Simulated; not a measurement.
Harmonic frequencies (cm⁻¹) at PBE0-D4/def2-TZVP from the program: 34, 46, 95, 204, 209, 260, 270, 307, 318, 355, 365, 385, 435, 465, 700, 770, 791, 839, 867, 905, 939, 958, 976, 1001, 1027, 1209, 2270, 3613, 3902, 3925.

Each molecule was computed in one conformer, which needn't be the lowest.

Problem. Which molecule is it?
A. `F[SiH2][CH2][GeH3]`
B. `O[SiH](O)C#C[SiH3]`
C. `O[SiH](O)N[Si](F)(F)F`
D. `O[SiH2]C#C[SiH3]`

Solution. C.

Wall-clock times of runs on species here: PBE0-D4/def2-TZVP vibrational analysis (4 runs), 89 s to 4.2 min each. They ran on 2 to 4 threads of AMD EPYC 7R13 or Arm Neoverse V1 (where recorded), plus one NVIDIA H100 GPU for 2 of the runs. Some shared hosts and GPUs; development build.
